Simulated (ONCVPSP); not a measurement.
## PBE ONCV dataset for lead, fully relativistic all-electron reference.

```
Element                 : lead (Pb)
Generator               : ONCVPSP 4.0.1
Type                    : optimised norm-conserving Vanderbilt (ONCV)
Functional              : PBE
Relativity              : fully relativistic
Frozen core             : [Xe] 4f14
Valence charge          : 14
Reference configuration : 5d10 6s2 6p1 (charge +1)
Partial waves           : 6s: rc 2.10 bohr, ncon 3, nbas 5, qcut 3.9 1/bohr, 2 projectors, debl 1 Ha; 6p: rc 2.15 bohr, ncon 4, nbas 8, qcut 4.2 1/bohr, 2 projectors, debl 1.4 Ha; 5d: rc 2.10 bohr, ncon 3, nbas 8, qcut 8.2 1/bohr, 1 projector
Local potential         : polynomial inside 1.95 bohr (lpopt 5, dvloc0 6 Ha)
Core correction         : none
```

Open shells are filled in proportion to 2j + 1.

All-electron outer shells of the reference configuration (PBE, scalar-relativistic, ld1.x):

```csv
shell,level (eV),outermost node (bohr),outermost maximum (bohr)
4f,-140.60,–,0.35
5p,-93.54,0.49,0.88
5d,-28.85,0.52,1.07
6s,-19.23,1.01,1.95
6p,-9.86,1.18,2.50
```

Q: Does this generation succeed?

A: No. ONCVPSP 4.0.1 stopped with "test_data: must have ncon+3 <= nbas <= ncon+5, l= 0": the input breaks a rule of the program on the basis size: nbas must lie between ncon + 3 and ncon + 5.

Cost: the ONCVPSP run behind this lasted 0.01 s of wall time on one thread (processor not recorded).
